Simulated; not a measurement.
Consider the redistribution: `N=[CH][Al]([SH])[Cl]` + `F[SiH2]NC[SiH3]` → `N=[CH][Al]([F])[SH]` + `[SiH3]CN[SiH2]Cl`.

Gas-phase electronic energies from the program, PBE0-D4/def2-TZVP geometries. CBS: MP2 limit from def2 TZ/QZ plus the TZ coupled-cluster correction, frozen cores. One conformer a species, not always the lowest.

`N=[CH][Al]([SH])[Cl]`:

```xyz
8

N    -0.859   -1.918   -0.334
C     0.287   -1.380   -0.205
Al    0.529    0.549    0.106
S    -1.288    1.735    0.231
Cl    2.404    1.455    0.310
H    -1.620   -1.238   -0.257
H     1.137   -2.070   -0.281
H    -0.590    2.867    0.430
```

`F[SiH2]NC[SiH3]`:

Cartesian coordinates in Å:
```
F -0.639 0.866 2.524
Si 0.644 0.383 1.689
N 0.363 -0.932 0.656
C -0.372 -0.948 -0.597
Si -0.433 0.669 -1.575
H 1.048 1.557 0.883
H 1.653 -0.048 2.681
H 0.480 -1.852 1.054
H -1.416 -1.265 -0.458
H 0.076 -1.679 -1.281
H 0.929 1.138 -1.940
H -1.199 0.369 -2.813
H -1.135 1.741 -0.822
```

`N=[CH][Al]([F])[SH]`:

Z-matrix (Å, degrees):
```
C
Al 1 1.968
N 1 1.274 2 112.3
H 1 1.100 2 126.2 3 -180.0
S 2 2.156 1 117.8 3 0.1
F 2 1.647 1 121.1 3 -179.9
H 3 1.024 1 112.8 2 -180.0
H 5 1.352 2 87.1 1 -0.0
```

`[SiH3]CN[SiH2]Cl`:

```xyz
13

Si   -1.630   -1.467   -0.044
C    -0.511   -0.046   -0.582
N     0.713   -0.016    0.208
Si    1.574    1.411    0.549
Cl    2.477    2.280   -1.101
H    -2.104   -1.251    1.347
H    -2.798   -1.587   -0.957
H    -0.846   -2.733   -0.090
H    -1.057    0.890   -0.422
H    -0.317   -0.101   -1.662
H     1.223   -0.887    0.201
H     0.624    2.428    1.050
H     2.653    1.079    1.504
```

```csv
species,MP2/def2-TZVPP energy (Eh)
`N=[CH][Al]([SH])[Cl]`,-1193.97550
`F[SiH2]NC[SiH3]`,-775.35671
`N=[CH][Al]([F])[SH]`,-834.01806
`[SiH3]CN[SiH2]Cl`,-1135.31094
```

(1) Work out ΔE.

Largest T1 diagnostic among the species: 0.013.

Answers

(1) ΔE = (-834.01806) + (-1135.31094) − (-1193.97550) − (-775.35671) = 0.00321 Eh = +8.4 kJ/mol. CCSD(T)/CBS gives +10.0 kJ/mol.

In def2-TZVPP, CCSD(T) changes the Hartree–Fock value by −3.4 kJ/mol (the triples alone add +0.0 kJ/mol) and MP2 changes it by −6.0 kJ/mol.

Wall times of runs on species here (8 to 13 atoms): PBE0-D4/def2-TZVPP single point (4 runs), 2 to 5.5 s each on 2 to 4 threads; PBE0-D4/def2-TZVP relaxation (4 runs), 19 to 57 s each on 2 to 4 threads; CCSD(T)/def2-TZVPP single point (4 runs), 48 s to 5.9 min each on 2 to 4 threads; PBE0-D4/def2-TZVP vibrational analysis (2 runs), 82 s to 3.1 min each on 2 threads. They ran on various AMD EPYC, Arm Neoverse and Intel Xeon processors. The hosts were shared with other jobs. The program was a development build.
